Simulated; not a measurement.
`C[Se][Ti]([OH])([F])[F]` + HBr → `CBr` + `[OH][Ti]([F])([F])[SeH]`  (substitution at a C–Se bond)

Isolated molecules relaxed with PBE0-D4/def2-TZVP; ΔE leaves out vibrations. CBS: MP2 limit from def2 TZ/QZ plus the TZ coupled-cluster correction, frozen cores. DFT in def2-TZVPP. B3LYP here is the variant with VWN-RPA as its local correlation; programs differ in this. For Br, Se, Ti outer-core shells are correlated without core-valence functions, which leaves a few kJ/mol of doubt a bond. Scalar relativity is left out up to krypton. Each species was taken in one conformer, which may not be the lowest.

Task: Is it downhill or uphill in electronic energy at CCSD(T)/CBS, and by how much? (An estimate is asked.)

Result: Computed: Uphill: ΔE = +3.0 kcal/mol.

Task: What do these levels give: PBE0-D4, ωB97X-V, ωB97M-V, B2PLYP, r2SCAN, PBE0, B3LYP, CCSD/def2-TZVPP, CCSD(T)/def2-TZVPP, HF/def2-QZVPP, MP2/def2-QZVPP, MP2/CBS(def2)? (Estimate.)

Result: Computed: PBE0-D4 2.3, ωB97X-V 1.6, ωB97M-V 1.9, B2PLYP 2.0, r2SCAN 2.2, PBE0 1.5, B3LYP 1.1, CCSD/def2-TZVPP 2.2, CCSD(T)/def2-TZVPP 2.8, HF/def2-QZVPP -0.8, MP2/def2-QZVPP 3.5, MP2/CBS(def2) 3.6 kcal/mol.

Largest T1 diagnostic among the species: 0.023, so the coupled-cluster value is less sure than usual.

The D4 term adds +1.3 kcal/mol with B3LYP and +0.8 kcal/mol with PBE0; it sums over pairs of atoms, weighted by their polarisabilities, and B3LYP, whose exchange is more repulsive, gets the larger term. In def2-TZVPP, CCSD(T) changes the Hartree–Fock value by +3.6 kcal/mol (the triples alone add +0.6 kcal/mol) and MP2 changes it by +4.2 kcal/mol.

Wall times of runs on species here (2 to 10 atoms): B97M-V/def2-TZVPP single point (2 runs), 1.4 to 4.9 s each on 2 threads; wB97X-V/def2-TZVPP single point (4 runs), 1.1 to 14 s each on 2 threads, plus one NVIDIA H100 GPU for one of the runs; CCSD(T)/def2-QZVPP single point, 6.5 s on 2 threads; PBE0-D4/def2-TZVP relaxation (4 runs), 2.5 to 65 s each on 2 threads, plus one NVIDIA H100 GPU for 2 of the runs. The processor was AMD EPYC 7R13 (where recorded). Some hosts and some GPUs were shared, and the program was a development build.
